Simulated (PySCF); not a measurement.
Radial density of Np⁺ (neptunium, charge +1)

r2SCAN, [Rn] 5f5 7s1, one real determinant (an excited configuration). All numbers are calculated (PySCF 2.14, scalar relativity by spin-free X2C-1e, in cc-pVDZ-X2C (9s8p6d4f1g, 100 functions)).

```csv
r (bohr),4πr²ρ (e/bohr),4πr²(ρα − ρβ)
0.0110,132.2,0.0013
0.0184,118.6,0.0015
0.0310,165.9,0.0063
0.0521,169.6,0.0029
0.0877,153.5,0.0705
0.147,151.6,0.4655
0.248,119.6,0.8925
0.417,74.55,0.0258
0.702,38.75,2.1991
1.18,15.96,3.9126
1.99,5.844,1.3635
3.34,0.8157,0.5156
5.62,0.1182,0.1164
9.45,0.0002736,0.0002
```

Densities and radii are taken from the X2C orbitals without a picture-change correction, which distorts them close to the nucleus.

⟨L²⟩ = 24.05 against 30 for a pure H term, so this real determinant mixes terms. Spin-orbit coupling, absent here, splits the open shell strongly.
